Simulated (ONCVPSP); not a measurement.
**Configuration tests for W (Z = 74) (ONCV)**

tungsten, optimised norm-conserving Vanderbilt (ONCV), made with ONCVPSP 4.0.1 (PBE, scalar-relativistic). Core [Xe] 4f14, reference 5d4 6s1 (charge +1). Waves: 6s: rc 2.55 bohr, ncon 4, nbas 7, qcut 2.2 1/bohr, 2 projectors, debl 1.4 Ha; p scattering state at 0.18 Ha: rc 2.75 bohr, ncon 4, nbas 7, qcut 3.5 1/bohr, 2 projectors, debl 1.2 Ha; 5d: rc 1.55 bohr, ncon 3, nbas 8, qcut 6.8 1/bohr, local. Local part: the d channel. Core correction: none.

In the p channel the program set the typed energies aside and used 0.050, 1.250 Ha.

Energies are relative to the spin-unpolarised reference configuration 5d4 6s1; without spin polarisation the order of configurations can differ from experiment. Not all tests gave a result: 1 of 4 tests not solved or not reliable.

| valence configuration | charge | ΔE all-electron (eV) | error AE − PS (meV) |
| --- | --- | --- | --- |
| 5d4 6s2 | 0 | -8.883 | +21 |
| 5d3 6s0 | +3 | 41.062 | +119 |
| 5d5 6s1 | 0 | -7.345 | -7.1 |

Note: no bound ghost flagged; GHOST(+) flagged for p at 31.9 eV.

The ONCVPSP run behind this took 4.8 s on one thread (processor not recorded).
